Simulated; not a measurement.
Numerical settings for the uranium ion U+, [Rn] 5f3 7s2. Method: Dirac Kohn-Sham, PBE, spin-unpolarised, spherical densities, point nucleus; open shells are shared between the two j in proportion to 2j + 1; computed with a radial shooting solver on a logarithmic mesh with Libxc functionals. The defaults (mesh step 0.008 in ln r, mesh end at 40 bohr or more with all orbitals vanishing there, Anderson mixing 0.5 over 9 steps, residual threshold near 1e-9 with the energy settled to 1e-9 hartree or 1e-11 of itself, here a cap of 87 iterations) give E = -28082.674 hartree and 7s1/2 at -9.911 eV in 16 iterations. Run on one thread of a shared host, so times are rough (Arm Neoverse V1): 0.25 s of CPU time, 0.25 s wall, 16 iterations on 2686 mesh points. Changes against that run (0 stands for a change within the tolerance of the run):

mesh step in ln r 0.012: iterations 16; converged yes; E (mhartree) 0; e(7s1/2) (meV) 0; CPU (s) 0.17
mesh step in ln r 0.003: iterations 16; converged yes; E (mhartree) 0; e(7s1/2) (meV) 0; CPU (s) 0.64
mesh step in ln r 0.02: iterations 16; converged yes; E (mhartree) +0.00222; e(7s1/2) (meV) 0; CPU (s) 0.12
residual threshold 1e-16: iterations 87; converged no; E (mhartree) 0; e(7s1/2) (meV) 0; CPU (s) 0.63
residual threshold 1e-13: iterations 27; converged yes; E (mhartree) 0; e(7s1/2) (meV) 0; CPU (s) 0.34
mixing 0.05: iterations 20; converged yes; E (mhartree) 0; e(7s1/2) (meV) 0; CPU (s) 0.31
linear mixing, mixing 0.05: iterations 87; converged no; E (mhartree) +0.0723; e(7s1/2) (meV) -36.5; CPU (s) 1.1
linear mixing, mixing 1: iterations 87; converged no; E (mhartree) +4.46e+05; e(7s1/2) (meV) -6.01e+05; CPU (s) 4.6
mixing history 20: iterations 20; converged yes; E (mhartree) 0; e(7s1/2) (meV) 0; CPU (s) 0.29
iteration cap 8: iterations 8; converged no; E (mhartree) 0; e(7s1/2) (meV) +0.65; CPU (s) 0.14

No run marked as converged misses the energy by more than 1 mhartree. A mesh that ends early acts as a hard wall.
